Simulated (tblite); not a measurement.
C₃H₆FOSi (doublet state).
Cartesian coordinates in Å at the GFN2-xTB level; atoms count from 1:
```
atom  x, y, z in Å
C1    -1.9406   -0.1736    0.2456
O2    -0.8288   -0.3226    1.1067
C3     0.3487    0.2334    0.7674
Si4    1.9407   -0.5969    0.2482
C5     0.7454    0.7566   -0.5387
F6    -0.0263    0.6043   -1.6777
H7    -1.8261   -0.7881   -0.6519
H8    -2.8094   -0.5094    0.8098
H9    -2.0744    0.8692   -0.0539
H10    3.1345   -0.0358    0.8472
H11    2.1563   -1.7883   -0.5607
H12    1.1814    1.7504   -0.5681
```

Computed values, GFN2-xTB/tblite, gas phase, harmonic and unscaled. Against measured fundamentals such values can be off by several per cent, at times by over 20. Modes of hydrogen on silicon can be 10 to 20 % off. One conformer, not necessarily the lowest. Open shells enter through the occupations alone, without spin polarisation, and single modes of such species can be off by tens of per cent.

Harmonic wavenumbers (cm⁻¹): 87.7, 183.7, 207.5, 215.2, 263.0, 320.9, 364.4, 442.0, 514.9, 562.6, 607.6, 754.6, 784.0, 820.9, 895.5, 993.6, 1054.6, 1105.3, 1157.7, 1246.9, 1328.2, 1401.4, 1464.4, 1474.5, 2313.3, 2385.9, 2952.1, 2969.4, 2987.3, 3024.1.

A = 4180, B = 2384, C = 1694 MHz; mass 105.017 u (most abundant isotopes); point group C1, symmetry number 1; spin multiplicity 2.

Task: Zero-point energy?

Result: Half the sum of the wavenumbers: 17442 cm⁻¹ = 208.65 kJ/mol.

Task: Entropy at 350 K, 1 bar (ideal gas, RRHO, classical rotation)?

Result: Translation 170.23, rotation 116.41, vibration 89.50, spin (R ln 2) 5.76: S = 381.9 J/(mol K).

Task: And Cp and H(350 K) − H(0)?

Result: Cp = 136.35 J/(mol K), of which vibrations give 103.09 (their classical limit is 30 R = 249.4); H(350 K) − H(0) = 29.56 kJ/mol without the zero-point energy, 17.92 from vibrations.

Task: How do the functions run with temperature in this model?

Result: 
```
T (K)  S (J/(mol K))  Cp (J/(mol K))  H − H(0) (kJ/mol)  G − H(0) (kJ/mol)  ln q(vib)
  100          265.2            60.5               4.31             -22.20       0.55
  200          318.0            94.5              12.13             -51.47       2.02
  300          361.9           123.5              23.06             -85.51       3.73
  500          436.1           167.9              52.51            -165.56       7.23
  800          524.7           208.2             109.50            -310.25      12.17
 1000          573.1           225.2             152.94            -420.15      15.16
```

q(vib) and H(0) count from the zero-point level.

Task: What must be added to the electronic energy to get the Gibbs energy at 350 K and 1 bar?

Result: ZPE + [H(350 K) − H(0)] − T·S = 208.65 + 29.56 − 133.67 = 104.54 kJ/mol.

Task: Which modes carry the vibrational entropy at 350 K?

Result: 87.7 cm⁻¹: 16.84; 183.7 cm⁻¹: 10.84; 207.5 cm⁻¹: 9.88; 215.2 cm⁻¹: 9.60; 263.0 cm⁻¹: 8.06; 320.9 cm⁻¹: 6.59 J/(mol K); the other 24 give 27.69 together.

Task: Blend soft modes into free rotors: weight 1/[1 + (100 cm⁻¹/ν̃)⁴] for the oscillator and the rest for a rotor with moment μB/(μ + B), μ = h/(8π²ν), B = 10⁻⁴⁴ kg m². What vibrational entropy results?

Result: 87.15 J/(mol K) in place of 89.50, which changes −T·S at 350 K by +0.82 kJ/mol.

Hindered rotation and anharmonicity are outside this model. Other conformers, if any are populated, would add a mixing term that is left out. The structure is chiral; the term R ln 2 for an equal mix with its mirror image is left out.

The GFN2-xTB harmonic vibrations run behind this (12 atoms in its input) took 0.29 s of wall time on one thread of Arm Neoverse V1. The host was shared with other jobs, which can slow a run.
